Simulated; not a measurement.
Input (PBE-QIDH/def2-TZVPD):

Input:
```yaml
crystal:
  periodic: [false, false, false]
  atoms:
    - {symbol: Al, position_ang: [-0.00000000, -0.00000000, -1.20443026]}
    - {symbol: Cl, position_ang: [0.00000000, 0.00000000, 0.92103490]}
basis:
  gaussian:
    orbitals: def2-TZVPD
hamiltonian:
  xc: {name: PBE-QIDH}
magnetization: {spin_polarized: true, initial_magnetization: 2}
correlation: {electrons: outside_noble_gas}
```

Output:

```
WARN dft: RAYON_NUM_THREADS=1 ignored (pool sized by the plan → 1); use --threads N
Functional definition: PBE-QIDH
integrals: 0.04 GiB planned
540 factors; integrals over basis functions are off by at most 1.4e-3 eV
mean field: 0.30 GiB planned
mean field evaluation 1: about -19103.4799 eV, gradient 8.4e0 eV
mean field evaluation 2: about -19103.5618 eV, gradient 8.5e0 eV
mean field evaluation 4: about -19104.4322 eV, gradient 1.6e0 eV
mean field evaluation 8: about -19104.5025 eV, gradient 2.3e-1 eV
mean field evaluation 16: about -19104.5041 eV, gradient 5.9e-4 eV
mean field -19104.50405406 eV, -702.0775744889 hartree, gradient 3.2e-6 eV, S^2 2.002389; 0 other end points of the search recorded, 0 dependent functions left out
10 core orbitals not correlated
reference -19104.50406770 eV, -702.0775749900 hartree; 6, 4 occupied and 73, 75 virtual orbitals, 540 factors
second order -6.66357977 eV of doubles, -0.00000000 eV of singles
Total energy: -19106.72526096 eV, -702.1592023366 hartree
```
